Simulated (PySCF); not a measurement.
Geometry (Å), X unknown:
```tsv
atom	x	y	z
X1	0.00	0.00	-0.40
C2	-0.01	-0.01	1.81
C3	-0.01	-0.01	3.04
H4	-0.01	-0.01	4.11
C5	0.00	0.00	-2.42
O6	0.01	0.00	-3.58
C7	2.05	-0.02	-0.33
O8	3.21	-0.03	-0.29
C9	-2.06	0.01	-0.34
O10	-3.21	0.02	-0.31
C11	0.02	2.05	-0.33
O12	0.03	3.20	-0.29
C13	-0.02	-2.06	-0.34
O14	-0.02	-3.21	-0.30
```

Total charge -1, multiplicity 1, PBE0-D3(BJ)/def2-SVP geometry.

GIAO shieldings of the other atoms, PBE0, x2c-TZVPall-2c with free s on X and pcSseg-1 elsewhere, two-component X2C with screened spin–orbit coupling, gas phase (PySCF).

```csv
atoms,spin-free (ppm),with spin–orbit (ppm)
O6,-57.3,-60.3
O8/O10/O12/O14,-63.6,-65.4
C2,68.1,80.8
C3,91.7,89.4
C5,-35.6,-26.0
C7/C9/C11/C13,-35.7,-26.8
H4,30.17,30.27
```

The difference holds spin–orbit coupling.

Q: What is X, and roughly what is its own shielding with spin–orbit coupling?

A: X is tungsten (W); σ = 8372 ppm at X1. The compound is [W(CCH)(CO)5]- (SMILES C#[C][W-](<-[C-]#[O+])(<-[C-]#[O+])(<-[C-]#[O+])(<-[C-]#[O+])<-[C-]#[O+]).

Time and hardware: of two timed runs behind this (inputs of 14 atoms), the shorter needed 5.4 min of wall time and the longer 25 min, on one thread of Arm Neoverse V1. The hosts were shared with other jobs.
